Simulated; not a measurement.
A set of 12 reactions (carbene extrusion), with CCSD(T)/CBS values in kJ/mol:

| reaction | ΔE |
| --- | --- |
| `CCC(C)C(=O)OC` → `[CH2]` (triplet) + `CCC(C)C(=O)O` | 395.3 |
| `OC(Cl)CF` → `[CH2]` (triplet) + `OC(F)Cl` | 411.7 |
| `FC(F)[O][GeH3]` → `F[C]F` + `[OH][GeH3]` | 265.4 |
| `CSCc1ccccc1` → `[CH2]` (triplet) + `SCc1ccccc1` | 436.6 |
| `C[CH2][Al]([CH3])[Cl]` → `[CH3][Al]([CH3])[Cl]` + `[CH2]` (triplet) | 417.8 |
| `C[SiH](N)[InH2]` → `[CH2]` (triplet) + `N[SiH2][InH2]` | 479.0 |
| `CN([SiH3])P` → `[CH2]` (triplet) + `[SiH3]NP` | 394.5 |
| `[CH3][GeH2][SiH2]N` → `[CH2]` (triplet) + `N[SiH2][GeH3]` | 461.8 |
| `C#[C][Al]([OH])[CH2]F` → `C#[C][AlH][OH]` + `[CH]F` | 376.4 |
| `CSCc1ccccc1` → `[CH2]` (triplet) + `CSc1ccccc1` | 440.1 |
| `Cc1ccc(C)c(C)c1` → `[CH2]` (triplet) + `Cc1ccccc1C` | 444.0 |
| `C=C(C)CF` → `C=C(C)F` + `[CH2]` (triplet) | 422.6 |

Gas-phase electronic energies from the program, PBE0-D4/def2-TZVP geometries. CBS: MP2 limit from def2 TZ/QZ plus the TZ coupled-cluster correction, frozen cores. This one scheme is used for every species. DFT in def2-TZVPP. B3LYP here is the variant with VWN-RPA as its local correlation; programs differ in this. Triplets are unrestricted, without spin–orbit coupling. def2 core potentials past Kr. For Ge, In outer-core shells are correlated without core-valence functions, which leaves a few kJ/mol of doubt a bond. Scalar relativity is left out up to krypton. One conformer a species, not always the lowest.

Task: Give the mean, mean absolute and largest difference (level minus CCSD(T)/CBS, kJ/mol) for: PBE-D4, r2SCAN-D4, PBE0-D4, B3LYP-D4, ωB97M-V, PBE0, B3LYP, MP2/def2-TZVPP, CCSD/def2-TZVPP, HF/def2-QZVPP, MP2/def2-QZVPP, SCS-MP2/def2-QZVPP, HF/CBS(def2), CCSD/CBS(def2). (An estimate is asked.)

Result: the program gave:
```json
{"level": "PBE-D4", "mean": "6.2", "mean absolute": "6.4", "largest": "18.8"}
{"level": "r2SCAN-D4", "mean": "-16.8", "mean absolute": "23.7", "largest": "-29.1"}
{"level": "PBE0-D4", "mean": "0.7", "mean absolute": "7.0", "largest": "24.5"}
{"level": "B3LYP-D4", "mean": "-6.0", "mean absolute": "6.9", "largest": "-10.6"}
{"level": "ωB97M-V", "mean": "1.1", "mean absolute": "1.7", "largest": "3.0"}
{"level": "PBE0", "mean": "-5.6", "mean absolute": "11.5", "largest": "19.5"}
{"level": "B3LYP", "mean": "-17.4", "mean absolute": "17.4", "largest": "-23.7"}
{"level": "MP2/def2-TZVPP", "mean": "4.6", "mean absolute": "5.0", "largest": "18.9"}
{"level": "CCSD/def2-TZVPP", "mean": "-20.0", "mean absolute": "20.0", "largest": "-26.3"}
{"level": "HF/def2-QZVPP", "mean": "-130.3", "mean absolute": "130.3", "largest": "-155.3"}
{"level": "MP2/def2-QZVPP", "mean": "10.4", "mean absolute": "10.4", "largest": "23.4"}
{"level": "SCS-MP2/def2-QZVPP", "mean": "9.3", "mean absolute": "9.3", "largest": "11.1"}
{"level": "HF/CBS(def2)", "mean": "-130.3", "mean absolute": "130.3", "largest": "-155.3"}
{"level": "CCSD/CBS(def2)", "mean": "-9.8", "mean absolute": "9.9", "largest": "-13.0"}
```

The largest T1 diagnostic in the set is 0.018, for `[CH]F` (customary mark 0.02).

CCSD(T)/CBS is a level of theory with its own doubt, and the functionals carry their triple-zeta basis error, so these figures describe this set and don't rank the functionals.

Wall-clock times of runs on species here (3 to 21 atoms): PBE-D4/def2-TZVPP single point (26 runs), 0.4 to 10 s each on 2 to 4 threads, plus one NVIDIA H100 GPU for 7 of the runs; B3LYP-D4/def2-TZVPP single point (26 runs), 0.55 to 15 s each on 2 to 4 threads, plus one NVIDIA H100 GPU for 7 of the runs; B97M-V/def2-TZVPP single point (25 runs), 1.1 to 18 s each on 2 to 4 threads, plus one NVIDIA H100 GPU for 6 of the runs; CCSD(T)/def2-QZVPP single point (4 runs), 5.5 to 29 s each on 2 to 4 threads, plus one NVIDIA H100 GPU for one of the runs; PBE0-D4/def2-TZVP relaxation (26 runs), 2.2 s to 2.3 min each on 2 to 4 threads, plus one NVIDIA H100 GPU for 7 of the runs; PBE0-D4/def2-TZVP vibrational analysis (20 runs), 1.9 s to 5.2 min each on 2 to 4 threads, plus one NVIDIA H100 GPU for one of the runs. They ran on various AMD EPYC, Arm Neoverse and Intel Xeon processors (where recorded). Some hosts and some GPUs were shared, so the times are rough. The program was a development build.
